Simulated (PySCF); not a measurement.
PySCF was given this input:
```python
from pyscf import gto, scf, mp

mol = gto.Mole()
mol.atom = '''
    C     0.88196835   -0.69035601   -0.06520633
    C     2.33446101   -0.22289527   -0.00871853
    C    -0.04521944    0.45133341   -0.21727741
    H     0.63004599   -1.24911322    0.84093252
    H     0.77187846   -1.39427599   -0.90612752
    H     3.00027462   -1.07594315    0.09232763
    Cl   -1.68930543    0.26027060    0.15334852
    H     2.59685791    0.31448981   -0.91653331
    H     2.48724108    0.43935498    0.83925443
    H     0.20463477    1.31239464   -0.80956506
'''
mol.basis = 'def2-svp'
mol.spin = 1
mol.verbose = 4
mol.build()

mf = scf.UHF(mol)
mf.kernel()

pt = mp.MP2(mf, frozen=8)
pt.kernel()
print('E(MP2) = %.10f' % pt.e_tot)
```

Question: What is the computed total energy (MP2/def2-SVP in PySCF)?

Answer: -576.861330 Ha

Question: Give the SCF-reference HOMO energy at the level MP2/def2-SVP.

Answer: -9.23 eV

Question: Estimate the SCF-reference Mulliken (on the basis functions themselves) charges in atom order that MP2/def2-SVP returns for this input.

Answer: C1 -0.05, C2 -0.06, C3 -0.02, H4 0.05, H5 0.05, H6 0.04, Cl7 -0.16, H8 0.03, H9 0.04, H10 0.08

Question: What is the computed SCF-reference dipole moment (MP2/def2-SVP)?

Answer: 1.68 D

Question: What is the computed MP2 correlation energy (MP2/def2-SVP)?

Answer: -0.5380 Eh

Question: Estimate the SCF-reference <S^2> that MP2/def2-SVP returns for this input.

Answer: 0.765

These values belong to the state on which the SCF converged, which isn't shown to be the lowest.
